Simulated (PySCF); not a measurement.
Geometry:
```
atom   x (Å)   y (Å)   z (Å)
 Ge1  -0.522   2.208  -0.986
 Ge2   0.432   1.221   1.010
 Ge3  -0.332  -1.074   1.212
 Si4   0.448  -2.334  -0.655
  H5  -2.053   2.045  -0.966
  H6  -0.185   3.707  -1.090
  H7   0.028   1.490  -2.234
  H8   0.024   2.040   2.252
  H9   1.971   1.235   0.915
 H10  -1.874  -1.091   1.250
 H11   0.181  -1.705   2.523
 H12  -0.132  -1.773  -1.914
 H13   0.055  -3.772  -0.542
 H14   1.939  -2.239  -0.730
```

[PySCF 2.14.0 with density-fitted response routines: GIAO B3LYP/pcSseg-1 (pcSseg-2 on Ge) shieldings; PBE0-D3(BJ)/def2-SVP geometry; one conformer; gas phase; fast rotation and ring inversion assumed for equivalent nuclei; no relativistic terms]

Shifts are taken against calculated references (same method and geometry level): TMS for ¹H (σref 31.38), ²⁹Si (σref 337.86).

| atoms | nucleus | count | δ (ppm) |
| --- | --- | --- | --- |
| H5/H6/H7 | ¹H | 3 | 3.78 |
| Si4 | ²⁹Si | 1 | ? |
| H8/H9 | ¹H | 2 | 3.78 |
| H10/H11 | ¹H | 2 | ? |
| H12/H13/H14 | ¹H | 3 | 3.71 |

Q: Complete the table.

A: 
- H10/H11: 3.68 ppm, hydrogen on a germanium bonded to Ge, Si
- Si4: -96.0 ppm, silicon bonded to Ge, 3 H

Relativistic effects, spin–orbit coupling among them, are left out; they matter for Ge and for the light atoms bonded to it.

Cost: the B3LYP/pcSseg-1 Ge:pcSseg-2 NMR shielding run behind this (14 atoms in its input) took 2.1 min of wall time on one thread of Intel Xeon at 2.5 GHz, with a peak memory of 1.3 GiB. The host was shared with other jobs, which can slow a run.
